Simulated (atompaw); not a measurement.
## plutonium PAW (atompaw): all-electron and pseudo phase curves

atompaw 4.2.0.5 input, output lines left out:

```
Pu 94
GGA-PBESOL scalarrelativistic loggrid 2001 logderivrange -2 5 176
7 7 6 5 0 0
7 1 0
6 2 0
5 3 6
0 0 0
c
c
c
c
c
c
v
c
c
c
c
c
v
c
c
c
v
c
v
3
3.00 2.40 2.20 1.85
y
3.05
n
y
1.2
n
y
0.9
n
y
2.6
n
custom polynom gramschmidtortho sinc
bessel
3.00
3.00
3.00
3.00
3.00
3.00
3.00
3.00
```

The phase is arctan(r·u′/u) with u = r·R(r), unwrapped; energies in Ry, scanned from -2 to 5 Ry. A pole is an energy at which the radial function vanishes at the test radius. The pseudo phase is shifted by a multiple of π to meet the all-electron one at the reference energy, and phase errors are pseudo minus all-electron; the curves can meet again beyond the range given. Levels narrower than the energy grid can be missing from the lists of poles.

Q: For each channel, where are the poles, and over which energies does the pseudopotential scatter like the atom?

A:

| channel | radius (bohr) | reference energy (Ry) | poles, all-electron | poles, pseudo | unbroken range about the reference energy with phases within 0.05 rad | phase error 1 Ry above the reference energy (rad) |
| --- | --- | --- | --- | --- | --- | --- |
| s | 3.01 | -0.29 | 2.39 | 2.39 | below 5.0 | -0.003 |
| p | 3.01 | -0.07 | -1.43, 4.20 | -1.43, 4.18 | above -1.7 | -0.000 |
| d | 3.01 | -0.10 | 0.95 | 0.95 | the whole range | +0.000 |
| f | 3.01 | -0.15 | -0.04, 3.97 | -0.04, 4.26 | below 1.0 | +0.043 |

Note: ghost states, extra bound levels that the all-electron valence spectrum of the same l lacks: s at -98.4 eV, p at -22.3 eV. A true bound ghost makes a file unfit for plane-wave use.

Phases in the s channel:

```
E (Ry)  all-electron  pseudo
 -2.00         1.301   1.295
 -1.52         1.241   1.238
 -1.04         1.138   1.136
 -0.56         0.905   0.905
 -0.08         0.175   0.174
  0.40        -0.907  -0.911
  0.88        -1.287  -1.290
  1.36        -1.433  -1.435
  1.84        -1.512  -1.513
  2.32        -1.564  -1.565
  2.80        -1.606  -1.606
  3.28        -1.644  -1.644
  3.76        -1.684  -1.685
  4.24        -1.734  -1.740
  4.72        -1.808  -1.830
```

The phases are scanned on a grid, which can step over a narrow ghost, so a range of agreement may be shorter than given.

Timing: the atompaw run behind this took 23 s of wall time on one thread (processor not recorded).
